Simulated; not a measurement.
Results of a calculation; reference values are marked as such.
The americium ion Am28+, 67 electrons, occupied as [Kr] 4d10 4f14 5s2 5p5 (the NIST ground configuration). Code: a radial shooting solver on a logarithmic mesh with Libxc functionals. Model: scalar-relativistic Kohn-Sham, exchange-only LDA, spin-polarised, spherical densities, point nucleus; open shells are filled with parallel spins first (spin-orbit coupling, left out, can overturn this in heavy ions).

Unscreened Slater integrals over Kohn-Sham orbitals (cm^-1). They are taken over the spin-up orbitals. Empty in this configuration: 5d.

\begin{tabular}{lr}
integral & value \\ \hline
F0(5p,5p) & 305290 \\
F2(5p,5p) & 164570 \\
F0(5p,5s) & 317930 \\
G1(5p,5s) & 211050 \\
F0(5p,4f) & 372500 \\
F2(5p,4f) & 123090 \\
G2(5p,4f) & 37577 \\
G4(5p,4f) & 35316 \\
F0(5p,5d) & 292920 \\
F2(5p,5d) & 155210 \\
G1(5p,5d) & 195650 \\
G3(5p,5d) & 125010 \\
F0(5s,5s) & 333280 \\
F0(5s,4f) & 399350 \\
G3(5s,4f) & 46747 \\
F0(5s,5d) & 303510 \\
G2(5s,5d) & 142760 \\
F0(4f,4f) & 611260 \\
F2(4f,4f) & 318570 \\
F4(4f,4f) & 206520 \\
F6(4f,4f) & 150650 \\
F0(4f,5d) & 351060 \\
F2(4f,5d) & 108050 \\
F4(4f,5d) & 55309 \\
G1(4f,5d) & 31368 \\
G3(4f,5d) & 33855 \\
G5(4f,5d) & 28708 \\
F0(5d,5d) & 282450 \\
F2(5d,5d) & 149880 \\
F4(5d,5d) & 103960 \\
\end{tabular}

Derived for the open shells (J is the average intra-shell exchange parameter used in DFT+U). 5p: J = F2/5 = 32910 cm^-1.

Cost: the run behind this took 0.29 s of wall time on one thread (processor not recorded).
